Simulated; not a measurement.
The numbers below are computed, except where a source is named.
The hafnium ion Hf2+, 70 electrons, occupied as [Xe] 4f14 5d2 (the NIST ground configuration). Level of theory: scalar-relativistic Kohn-Sham, AM05, spin-polarised, spherical densities, finite nucleus; open shells are filled with parallel spins first (spin-orbit coupling, left out, can overturn this in heavy ions); Fermi nuclear charge, rms radius 5.347 fm (a radial shooting solver on a logarithmic mesh with Libxc functionals).

Normalised radial functions P(r) = r R(r), r in bohr:

| r | 5p up | 5d up |
|---|---|---|
| 0.002723 | 0.0079 | 0.0001 |
| 0.004296 | 0.0167 | 0.0002 |
| 0.006778 | 0.0347 | 0.0007 |
| 0.01069 | 0.0691 | 0.0022 |
| 0.01687 | 0.1268 | 0.0073 |
| 0.02641 | 0.1995 | 0.0214 |
| 0.04167 | 0.2385 | 0.0570 |
| 0.06574 | 0.1293 | 0.1250 |
| 0.1037 | -0.1724 | 0.1965 |
| 0.1636 | -0.3302 | 0.1498 |
| 0.2582 | 0.1128 | -0.1097 |
| 0.4041 | 0.5049 | -0.3087 |
| 0.6376 | -0.1439 | -0.0478 |
| 1.006 | -0.9413 | 0.4751 |
| 1.587 | -0.7904 | 0.7363 |
| 2.504 | -0.2551 | 0.5757 |
| 3.919 | -0.0280 | 0.2389 |
| 6.184 | -0.0006 | 0.0383 |
| 9.756 | 0.0000 | 0.0014 |

5p up: eigenvalue -51.078 eV, 3 radial nodes at r = 0.0818, 0.238, 0.597 bohr, <r> = 1.34 bohr, 90 % of the charge inside 1.97 bohr. 5d up: eigenvalue -17.328 eV, 2 radial nodes at r = 0.220, 0.666 bohr, <r> = 2.10 bohr, 90 % of the charge inside 3.25 bohr.

Time and hardware: the calculation behind this took 0.39 s of wall time on one thread (processor not recorded).
